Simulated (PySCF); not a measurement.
**Computed properties of In(Cl)2(Me)(SH2) (CH₅Cl₂InS), SMILES S.[CH3][In]([Cl])[Cl] (of its parts, which are bonded in the computed structure), neutral, multiplicity 1**

In(Cl)2(Me)(SH2) (CH5Cl2InS), SMILES S.[CH3][In]([Cl])[Cl] (of its parts, which are bonded in the computed structure), neutral, multiplicity 1. Coordinates come from a B3LYP-D3(BJ)/def2-SVP optimisation. The structure was generated by enumeration; whether it is a known compound was not checked. The def2 effective core potentials stand for the cores of In; spin–orbit coupling is left out. One conformer was computed; it need not be the lowest. All values are computed for the isolated molecule unless a solvent is named; none is compared with measurement here.

**Structure.** All 24 harmonic modes at B3LYP-D3(BJ)/def2-SVP (PySCF) are real, so it is a minimum.

**Vibrations.** The strongest infrared lines (harmonic, unscaled, degenerate partners summed) lie at 351 cm⁻¹ (57 km/mol, Cl 73 %, In 23 %), 724 cm⁻¹ (47 km/mol, H 85 %, C 15 %), 739 cm⁻¹ (44 km/mol, H 84 %, C 15 %). The softest mode is at 48 cm⁻¹ and the zero-point energy is 34.6 kcal/mol.

**Electronic structure.** B3LYP/def2-TZVP (PySCF) places the frontier levels at -7.87 and -1.61 eV, a gap of 6.26 eV, and gives a dipole moment of 4.84 D and a mean polarisability of 97.6 bohr³. PBE/def2-TZVP (PySCF) at the same geometry gives -6.85 and -2.20 eV, so its gap is 1.61 eV narrower. An orbital gap is neither the optical nor the fundamental gap.

**Excitations.** TDA-M06-2X/def2-SVPD (PySCF) has S1 at 6.24 eV (199 nm, f = 0.127, bright); the most intense of the 10 singlets computed lies at 6.24 eV (f = 0.13). T1 (TDA) is at 5.33 eV, 0.91 eV under S1. TDA-PBE/def2-SVPD (PySCF) puts S1 at 4.85 eV. No vertical singlet excitation falls in the visible range (under 3.1 eV).
